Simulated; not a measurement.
The astatine ion At4+ is in [Hg] 6p(1/2: 1, 3/2: 0). Calculated with a radial shooting solver on a logarithmic mesh with Libxc functionals: Dirac Kohn-Sham, PBE, spin-unpolarised, spherical densities, finite nucleus; Fermi nuclear charge, rms radius of each element as measured or else 0.836 A^(1/3) + 0.57 fm. Sub-shells are occupied by j as written (lower j first in brackets). One electron is removed from 5d5/2, 6s1/2, 6p1/2, 5d3/2 in turn, with full relaxation. Which removal costs least, and what does each cost?

Answer. 6p1/2 50.541 eV; 6s1/2 63.398 eV; 5d5/2 87.869 eV; 5d3/2 92.042 eV. The 6p1/2 electron leaves first.

Timing: 5 timed runs behind this needed 0.21 to 0.23 s of wall time each (median 0.23 s), on one thread (processor not recorded).
